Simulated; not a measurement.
Calculated with an electronic-structure code (gas phase, PBE0-D4/def2-TZVP geometries, no zero-point term in ΔE). CBS: MP2 limit from def2 TZ/QZ plus the TZ coupled-cluster correction, frozen cores. Functionals use def2-TZVPP. Elements past krypton have def2 core potentials. For Ge, I outer-core shells are correlated without core-valence functions, which leaves a few kJ/mol of doubt a bond. Scalar relativity is left out up to krypton. Each species was taken in one conformer, which may not be the lowest.

Reaction (redistribution): `C[Si](C)(F)I` + `[NH2][GeH3]` → `C[Si](C)(N)F` + `[GeH3][I]`

| species | B2PLYP energy (Eh) |
| --- | --- |
| `C[Si](C)(F)I` | -766.68079 |
| `[NH2][GeH3]` | -2134.36832 |
| `C[Si](C)(N)F` | -525.07069 |
| `[GeH3][I]` | -2376.00269 |

Problem. Work out ΔE.

Solution. ΔE = (-525.07069) + (-2376.00269) − (-766.68079) − (-2134.36832) = -0.02427 Eh = -0.66 eV. CCSD(T)/CBS gives -0.61 eV.

Largest T1 diagnostic among the species: 0.011.

From PBE to PBE0 (25 % exact exchange), in def2-TZVPP and without D4, ΔE moves by −0.04 eV. The D4 term adds +0.03 eV with B3LYP and +0.02 eV with PBE0; it sums over pairs of atoms, weighted by their polarisabilities, and B3LYP, whose exchange is more repulsive, gets the larger term. In def2-TZVPP, CCSD(T) changes the Hartree–Fock value by +0.14 eV (the triples alone add +0.03 eV) and MP2 changes it by +0.18 eV.

B3LYP here is the variant with VWN-RPA as its local correlation; programs differ in this.

Wall times of runs on species here (5 to 13 atoms): PBE0-D4/def2-TZVPP single point (4 runs), 0.85 to 5.5 s each; PBE0-D4/def2-TZVP vibrational analysis (3 runs), 13 s to 2.5 min each. They ran on 2 to 4 threads of various AMD EPYC and Intel Xeon processors (where recorded). Some hosts were shared with other jobs. The program was a development build.
